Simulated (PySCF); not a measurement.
BH₃O₃. Atoms are numbered in the order given.

```xyz
7

O     -0.6333     1.2342     0.0000
B     -0.0315     0.0090     0.0000
O      1.3487    -0.0424     0.0000
O     -0.8635    -1.0821     0.0000
H      0.0260     1.9416     0.0000
H      1.7273    -0.9305     0.0000
H     -0.4104    -1.9336     0.0000
```

Geometry optimised at TPSSh-D3(BJ)/def2-SVP. The values are those of a single conformer.

Level of theory: r2SCAN/def2-TZVPD (PySCF).

Mulliken values depend strongly on the basis, most of all with diffuse functions as here. ESP charges are fitted to the potential on shells at 1.4 to 2.0 van der Waals radii. Atomic charges (e):

```json
[
 {"atom": "O1", "Mulliken": "-0.48", "meta-Löwdin": "-0.54", "IAO": "-0.58", "ESP fit": "-0.60"},
 {"atom": "B2", "Mulliken": "0.66", "meta-Löwdin": "0.59", "IAO": "0.65", "ESP fit": "0.66"},
 {"atom": "O3", "Mulliken": "-0.48", "meta-Löwdin": "-0.56", "IAO": "-0.60", "ESP fit": "-0.68"},
 {"atom": "O4", "Mulliken": "-0.50", "meta-Löwdin": "-0.54", "IAO": "-0.58", "ESP fit": "-0.57"},
 {"atom": "H5", "Mulliken": "0.29", "meta-Löwdin": "0.36", "IAO": "0.38", "ESP fit": "0.42"},
 {"atom": "H6", "Mulliken": "0.25", "meta-Löwdin": "0.35", "IAO": "0.37", "ESP fit": "0.41"},
 {"atom": "H7", "Mulliken": "0.25", "meta-Löwdin": "0.35", "IAO": "0.37", "ESP fit": "0.36"}
]
```
